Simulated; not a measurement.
Results of a calculation; reference values are marked as such.
Isoelectronic series with 54 electrons, each ion in its NIST ground configuration. Level of theory: Dirac Kohn-Sham, LDA (Slater exchange, Perdew-Wang correlation), spin-unpolarised, spherical densities, point nucleus; open shells fill j = l - 1/2 first (a radial shooting solver on a logarithmic mesh with Libxc functionals). Total energies (hartree) and orbital eigenvalues (eV):

ion            configuration  E (hartree)      4d5/2      4d3/2      4p3/2
Xe                      [Xe]  -7444.32592   -58.5666   -60.5626  -137.1101
Pr5+                    [Xe]   -9230.8395  -181.8555  -185.6773  -282.6750
Gd10+  [Kr] 4d10 4f5 5s2 5p1  -11244.6239  -309.1799  -315.1781  -431.4064
Tm15+          [Kr] 4d10 4f8  -13497.4505  -486.4214  -495.6288  -633.0461
W20+           [Kr] 4d10 4f8  -15999.2915  -731.4953  -745.5968  -905.9629
Au25+          [Kr] 4d10 4f8  -18759.8945  -1021.848  -1042.595  -1226.506
Po30+          [Kr] 4d10 4f8  -21794.4914  -1356.499  -1386.005  -1593.968
Ac35+          [Kr] 4d10 4f8  -25122.1189  -1735.014  -1775.804  -2008.304
Pu40+          [Kr] 4d10 4f8  -28766.8647  -2157.199  -2212.253  -2469.788
Es45+          [Kr] 4d10 4f8  -32759.8371  -2622.979  -2695.781  -2978.873

Time and hardware: 10 timed runs behind this took 0.11 to 0.15 s of wall time each (median 0.12 s), on one thread (processor not recorded).
